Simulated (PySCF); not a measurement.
**NMR data sheet: C7H13FOSi**

- Formula: C7H13FOSi
- SMILES: C=C[C@@]1([C@@H](F)OC)CC[SiH2]1
- InChI: InChI=1S/C7H13FOSi/c1-3-7(4-5-10-7)6(8)9-2/h3,6H,1,4-5,10H2,2H3/t6-,7-/m0/s1
- Point group of the computed structure: C1
- Degrees of unsaturation: 2
- Carbon signals: 7
- Proton signals: 11

Atom-mapped SMILES (the numbers label the heavy atoms): `[CH2:1]=[CH:2][C@@:3]1([C@@H:4]([F:5])[O:6][CH3:7])[CH2:8][CH2:9][SiH2:10]1`; H(Xn) means a hydrogen on atom n. Ha(C1) is cis to C3; Ha(C8), Ha(C9), Ha(Si10) are pro-R; Hb(C8), Hb(C9), Hb(Si10) are pro-S; Hb(C1) is trans to C3.

[PySCF: shielding tensors at PBE0/pcSseg-1 (GIAO); coordinates at the GFN2-xTB level; a single conformation; isolated molecule; equivalent nuclei averaged; non-relativistic Hamiltonian]

δ = σ(ref) − σ, references computed at the same level: ¹H (σ = 31.72 ppm) and ¹³C (σ = 186.93 ppm) and ²⁹Si (σ = 349.16 ppm) against TMS; ¹⁹F (σ = 170.95 ppm) vs CFCl3; ¹⁷O (σ = 336.08 ppm) against H2O.

| carbon | δC, type | δH (multiplicity) | HMBC from (2–3 bonds) | span of the C tensor (ppm) |
| --- | --- | --- | --- | --- |
| C1 | 119.6, CH2 | Ha(C1) 5.51 (m); Hb(C1) 5.53 (m) | H(C2) | 216 |
| C2 | 152.2, CH | 6.49 (m) | Hb(C1), Ha(C1), H(C4), Hb(Si10), Ha(Si10), Ha(C8), Hb(C8) | 238 |
| C3 | 48.5, C | – | H(C2), Hb(C1), Ha(C1), H(C4), Hb(Si10), Ha(Si10), Ha(C8), Hb(C8), Hb(C9), Ha(C9) | 24 |
| C4 | 122.5, CH | 5.39 (m) | H(C2), Hb(Si10), Ha(Si10), H(C7), Ha(C8), Hb(C8) | 33 |
| C7 | 58.3, CH3 | 3.77 (s) | H(C4) | 92 |
| C8 | 29.9, CH2 | Ha(C8) 3.10 (m); Hb(C8) 2.20 (m) | H(C2), H(C4), Hb(Si10), Ha(Si10), Hb(C9), Ha(C9) | 40 |
| C9 | 4.4, CH2 | Ha(C9) 1.30 (m); Hb(C9) 1.51 (m) | Hb(Si10), Ha(Si10), Ha(C8), Hb(C8) | 33 |

Other nuclei:
```csv
atoms,nucleus,environment,δ (ppm),σ (ppm)
Hb(Si10),¹H,"hydrogen on a silicon bonded to 2 C, in a 4-membered ring",4.82,26.89
Ha(Si10),¹H,"hydrogen on a silicon bonded to 2 C, in a 4-membered ring",4.49,27.23
F5,¹⁹F,fluorine on an sp3 carbon,-163.1,334.1
Si10,²⁹Si,"silicon bonded to 2 C, 2 H, in a 4-membered ring",-11.7,360.9
O6,¹⁷O,ether oxygen,83.0,253.0
```

- Carbon types of the structure: 1 × C, 2 × CH, 3 × CH2, 1 × CH3, leaving 2 H on heteroatoms.
- δC 152.2: alkene CH; the olefinic region.
- δC 122.5: sp3 CH bonded to F and O; 2 electronegative neighbours deshield it.
- δC 119.6: terminal =CH2 carbon; an sp2 carbon of a C=C bond.
- δC 58.3: methyl carbon bonded to O; deshielded by the electronegative neighbour.
- δC 4.4: sp3 CH2 bonded to Si; an electropositive neighbour leaves it electron-rich and shielded.

Splittings by ¹⁹F in the carbon and heteronuclear signals aren't shown, as no couplings were computed. Shifts are as computed. Against solution values, carbons near 30 ppm lie about +3 ppm off and those near 130 ppm about +5 ppm. Of 1211 compounds with measured shifts, 218 miss one by over three times the rms of a fit or turn the order of signals round; such compounds aren't used in these exercises. Unscaled 19F shifts against computed CFCl3 carry errors that often reach 10 to 50 ppm. Experimental scales use liquid or dissolved standards, which lie at an offset from isolated H2O (liquid H2O: subtract about 36 ppm). Multiplicities follow the n + 1 count of equivalent neighbours, as no J values were calculated; m marks all less simple cases, F and P coupling included.

The PBE0/pcSseg-1 NMR shielding run behind this (23 atoms in its input) took 49 s of wall time on one thread of Arm Neoverse V2, with a peak memory of 1 GiB. The host was shared with other jobs, which can slow a run.
